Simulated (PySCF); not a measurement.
Al(F)2(OH)(NH3) (AlF2H4NO), SMILES N.[OH][Al]([F])[F] (of its parts, which are bonded in the computed structure), neutral, multiplicity 1.

Coordinates come from a r2SCAN-D4/def2-SVP optimisation. Other conformers were not sampled.

The numbers are results of PySCF with TDDFT-PBE/def2-SVPD, not measurements.

Vertical excitations. Gas-phase values at a fixed geometry. State labels are in the subgroup Cs.

```tsv
state	symmetry	energy (eV)	λ (nm)	f	main pairs
S1	A"	5.61	221	0.010	HOMO→LUMO 100 %
S2	A'	6.26	198	0.017	HOMO−1→LUMO 100 %
S3	A"	6.98	178	0.000	HOMO−2→LUMO 72 %, HOMO→LUMO+1 28 %
S4	A"	7.01	177	0.037	HOMO→LUMO+1 71 %, HOMO−2→LUMO 28 %
S5	A"	7.18	173	0.002	HOMO−3→LUMO 99 %
S6	A'	7.28	170	0.074	HOMO−4→LUMO 99 %
S7	A'	7.52	165	0.014	HOMO−5→LUMO 100 %
S8	A'	7.74	160	0.066	HOMO−1→LUMO+1 95 %
S9	A'	7.79	159	0.001	HOMO→LUMO+2 99 %
S10	A"	7.81	159	0.002	HOMO→LUMO+3 100 %
T1	A"	5.53	224	0	HOMO→LUMO 100 %
T2	A'	6.17	201	0	HOMO−1→LUMO 100 %
T3	A"	6.77	183	0	HOMO→LUMO+1 99 %
T4	A"	6.94	179	0	HOMO−2→LUMO 99 %
```
Triplets are in the Tamm–Dancoff approximation, which puts them higher than full response would, so one can lie above its singlet here.
